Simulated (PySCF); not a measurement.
# Cu(CO)(OMe): computed shieldings and shifts

Cu(CO)(OMe), C2H3CuO2, point group C1.

Bonds: Cu1-C2 1.784 Å, Cu1-O4 1.754 Å, C2-O3 1.133 Å, O4-C5 1.373 Å. C5 carries H6, H7, H8.

GIAO calculations in PySCF 2.14.0 with density-fitted response routines on the PBE0-D3(BJ)/def2-SVP structure: isolated species, non-relativistic, equivalent atoms averaged; basis pcSseg-1 (pcSseg-2 on Cu).

(1) Give the isotropic shieldings (ppm) with B3LYP, PBE, PBE0.

(2) And the chemical shifts, against references computed in the same way?

(3) Which part of the shielding of Cu1 depends on the functional?

(4) What couplings does PBE/pcJ-1 (pcSseg-1 on Cu) give?

Results:

(1) 
```csv
atoms,environment,B3LYP,PBE,PBE0
Cu1,"Cu bonded to C, O",649,526,675
O3,oxygen bonded to C,-39.4,-24.3,-38.7
O4,"oxygen bonded to C, Cu",283.9,255.8,300.6
C2,"carbon bonded to Cu, O",4.6,16.1,8.1
C5,"carbon bonded to O, 3 H",117.9,117.4,124.5
H6/H7/H8,hydrogen on a carbon bonded to O,27.30,26.93,27.26
HOMO–LUMO gap (eV),–,3.82,2.31,4.24
```

(2) 
```tsv
atoms	nucleus, reference	B3LYP	PBE	PBE0
O3	17O, H2O	373.5	359.0	373.3
O4	17O, H2O	50.1	78.8	34.0
C2	13C, TMS	174.6	164.0	176.3
C5	13C, TMS	61.4	62.6	59.9
H6/H7/H8	1H, TMS	4.09	4.27	4.00
```

(3) Diamagnetic: B3LYP 2405, PBE 2405, PBE0 2405 ppm; paramagnetic: B3LYP -1756, PBE -1879, PBE0 -1730 ppm. The diamagnetic part, set mainly by inner electrons, hardly moves; the paramagnetic part goes with low-lying magnetically allowed excitations and carries the spread.

(4) 1J(C5,H6) = 128.8, 1J(C2,O3) = 25.9, 1J(O4,C5) = 24.1, 2J(C2,O4) = -16.3, 2J(H6,H7) = -10.5, 2J(O4,H6) = -4.7, 3J(O3,O4) = 10.3 Hz (averaged over equivalent pairs; isotopes 13C, 1H, 17O).

Unscaled 17O shifts of doubly bonded oxygen tend to come out too high, by tens of ppm or more. Experimental scales use liquid or dissolved standards, which lie at an offset from isolated H2O (liquid H2O: subtract about 36 ppm).

Wall time of the runs with 8 atoms in the input: B3LYP/pcSseg-1 Cu:pcSseg-2 NMR shielding, 46 s; PBE0/pcSseg-1 Cu:pcSseg-2 NMR shielding, 67 s; PBE/pcJ-1 Cu:pcSseg-1 indirect spin-spin coupling, 81 s; PBE/pcSseg-1 Cu:pcSseg-2 NMR shielding, 83 s. They ran on one thread of Intel Xeon at 2.5 GHz. The times give a sense of scale, and aren't a controlled comparison. The hosts were shared, so the times are rough.
